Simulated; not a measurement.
Reactions of BH$_{6}$NOSi (`BN[SiH2]O`).

Gas-phase electronic energies from the program, PBE0-D4/def2-TZVP geometries. CCSD(T)/CBS is the MP2 limit (def2-TZVPP, def2-QZVPP) plus CCSD(T) − MP2 in def2-TZVPP, frozen cores. This one scheme is used for every species. Functionals use def2-TZVPP. No spin–orbit coupling; open shells (•) take unrestricted orbitals. For Br, Ge outer-core shells are correlated without core-valence functions, which leaves a few kJ/mol of doubt a bond. Scalar relativity is left out up to krypton. One conformer a species, not always the lowest.

```
                                                                    reaction  CCSD(T)/CBS(def2) (kcal/mol)
                   `BN[SiH2]O` + `CO[SiH](C)O` → `C[SiH](O)O[SiH2]O` + `BNC`                             ?
                           `BN[SiH2]O` + `[SiH3]P` → `O[SiH2]P[SiH3]` + `BN`                           6.8
                                     `BN[SiH2]O` → `[BH2]`• + `[NH][SiH2]O`•                             ?
                     `BN[SiH2]O` + `N[SiH](O)O` → `O[SiH2]N[SiH](O)O` + `BN`                          -5.5
           `BN[SiH2]O` + `[SiH3]S[SiH2]Cl` → `O[SiH2]S[SiH2]Cl` + `BN[SiH3]`                           1.7
             `BN[SiH2]O` + `B[O][AlH][CH3]` → `B[O][AlH][BH2]` + `CN[SiH2]O`                             ?
`BN[SiH2]O` + `F[Si](Cl)(Cl)[GeH3]` → `O[SiH2][Si](F)(Cl)Cl` + `B[NH][GeH3]`                          20.3
                   `BN[SiH2]O` + `C=C[SiH2]Cl` → `O[SiH2][SiH2]Cl` + `BNC=C`                          26.7
                           `BN[SiH2]O` + `OB(Br)Br` → `OBN[SiH2]O` + `BrBBr`                           3.6
```

**Question.** Fill in the missing values. (Estimate.)

**Answer.** Computed: `BN[SiH2]O` + `CO[SiH](C)O` → `C[SiH](O)O[SiH2]O` + `BNC`: -24.0 kcal/mol; `BN[SiH2]O` → `[BH2]`• + `[NH][SiH2]O`•: +151.5 kcal/mol; `BN[SiH2]O` + `B[O][AlH][CH3]` → `B[O][AlH][BH2]` + `CN[SiH2]O`: +61.6 kcal/mol.

Largest T1 diagnostic: 0.014, for `[NH][SiH2]O`•.

Wall-clock times of runs on species here (3 to 14 atoms): PBE0-D4/def2-TZVPP single point (26 runs), 0.65 to 13 s each on 2 to 4 threads, plus one NVIDIA H100 GPU for 3 of the runs; PBE0-D4/def2-TZVP vibrational analysis (20 runs), 1.7 s to 3.4 min each on 2 to 4 threads. They ran on various AMD EPYC, Arm Neoverse and Intel Xeon processors (where recorded). Some hosts and some GPUs were shared with other jobs. The program was a development build.
